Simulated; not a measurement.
C$_{2}$H$_{4}$F$_{2}$OSi (`F[C@@H]1CO[Si@H]1F`) at its PBE0-D4/def2-TZVP geometry, where that method's forces vanish. Charge 0, multiplicity 1.

```xyz
10

F    -1.7117    0.0245   -1.0956
C    -0.9079   -0.0168    0.0278
C     0.1174    1.1309    0.0796
O     1.3718    0.4013    0.0549
Si    0.6527   -1.0796   -0.0653
F     0.9524   -2.0240    1.1766
H    -1.5473   -0.0807    0.9095
H     0.0683    1.7351    0.9881
H     0.0297    1.7720   -0.8004
H     0.9747   -1.8629   -1.2753
```

**Question.** What forces (eV/Å) does r2SCAN-D4/def2-TZVPP give on these atoms? (An estimate is asked.)

**Answer.** The program gave:
```
F1  -0.230  0.027 -0.319
C2   0.083 -0.128  0.297
C3  -0.230  0.273  0.011
O4   0.391 -0.092  0.011
Si5 -0.021 -0.073 -0.060
F6   0.025 -0.031  0.047
H7  -0.025  0.013  0.011
H8   0.011  0.006  0.000
H9  -0.001 -0.004 -0.003
H10 -0.005  0.010  0.004
```

Wall times of runs on this molecule (10 atoms): PBE0-D4/def2-TZVPP single point, 2 s; r2SCAN-D4/def2-TZVPP single point, 3 s; PBE0-D4/def2-TZVP relaxation, 20 s. They ran on 4 threads of Intel Xeon Platinum 8488C. The hosts were shared, so the times are rough. The program was a development build.
